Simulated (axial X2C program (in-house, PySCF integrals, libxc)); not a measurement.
## What spin–orbit coupling does to LiSg⁺

Computed with an axial X2C code built on PySCF integrals. Spin-free means the one-electron spin-free X2C Hamiltonian; two-component (2c) means X2C with spin–orbit coupling and atomic mean-field two-electron Coulomb and Gaunt terms, so the difference of the two also holds small scalar two-electron terms. Basis: Sg dyall-cv3z [15s16p12d9f4g], Li dyall-cv3z [7s8p2d] (cores contracted in-house); Gaussian nuclei, density fitting, unrestricted open shells. Masses: Sg 269 u (mass number), Li 7.016 u.

Spin-free state: M_S = 2, Λ = 2 (beyond evenly filled blocks: σα, π+α, π-α, δ+α); fragments Sg + Li+.

| level | Re (Å) | ωe (cm⁻¹) | De (eV) | μ (D) |
| --- | --- | --- | --- | --- |
| PBE0 | 2.804 | 288.6 | 0.865 | 8.08 |
| HF | 2.871 | 275.5 | 0.792 | 8.30 |
| MP2 | 2.844 | 284.1 | 0.872 | n/a |
| CCSD | 2.855 | 280.2 | 0.866 | n/a |
| CCSD(T) | 2.858 | 279.0 | 0.878 | n/a |
| PBEsol | 2.804 | 283.6 | 0.878 | 8.12 |

Correlated methods: 6 electrons correlated (number of frozen shells: Sg 6 s, 5 p, 3 d, 2 f; Li 1 s), 318 virtual spin orbitals or spinors in MP2, 88 natural virtuals in coupled cluster.

Dipoles are positive if Li is the positive end and refer to the centre of mass.

Two-component determinant lowest at the distance of the search:

Ω = 0 (closed shell); fragments Sg + Li+.

```
  level  Re (Å)  ωe (cm⁻¹)  De (eV)  μ (D)
   PBE0   2.849      277.0    0.883   8.28
     HF   2.898      274.5      n/a   8.11
    MP2   2.912      262.3    0.753    n/a
   CCSD   2.910      264.9    0.752    n/a
CCSD(T)   2.914      262.7    0.742    n/a
 PBEsol   2.853      267.9    0.874   8.42
```

(1) From the two tables, how do the constants change at the CCSD(T) level (2c against spin-free)?

The state is one determinant whose occupation by symmetry is held fixed; it was picked as the lowest of a PBE0 search that is not exhaustive. The closed shell is kept restricted, so the energy runs too high when the bond is stretched far. Dissociation energies refer to the lowest single-determinant-based atoms at the same level and basis. De is not given where an atomic determinant may have missed its ground term or J level, or where the truncated virtual space spoils (T). Coupled cluster ran in a truncated set of natural virtual spinors; the MP2 energy of the rest was added. (T) has no such correction and the atoms are truncated less, which lowers De at CCSD(T) by a hundredth of an eV or more. Other states lie close and PBE0, whose exact exchange favours high spin, may order them wrongly; the determinant shown need not be the ground state. The nearest other spin-free determinant of the search, M_S = 2, Λ = 1, lies 0.06 eV up at the distance of the search. The 2c shell is closed although the spin-free state is open, so other pairings can mix in. Without a current term, density functionals place determinants with orbital angular momentum somewhat too high. The atomic limit has a lower orbital projection than the molecule and lies lower at mean-field level, so De may be about a tenth of an eV too small. At some level and bond length an empty orbital lies below a filled one. With the outer-core shells frozen, correlated bond lengths of heavy atoms tend to come out a few hundredths of an ångström too long.

Results:

(1) At the CCSD(T) level Re goes up by 0.056 Å and ωe goes down by 16.3 cm⁻¹; De changes by -0.136 eV. The two determinants differ in configuration, so these shifts compare two states and are not the spin–orbit effect on one state.

Run times: 10 timed runs behind this (inputs of 2 atoms) needed 4 to 17 s of wall time each (median 10 s), on one thread of AMD EPYC 9B45 (Zen 5). The hosts were shared, so the times are rough.
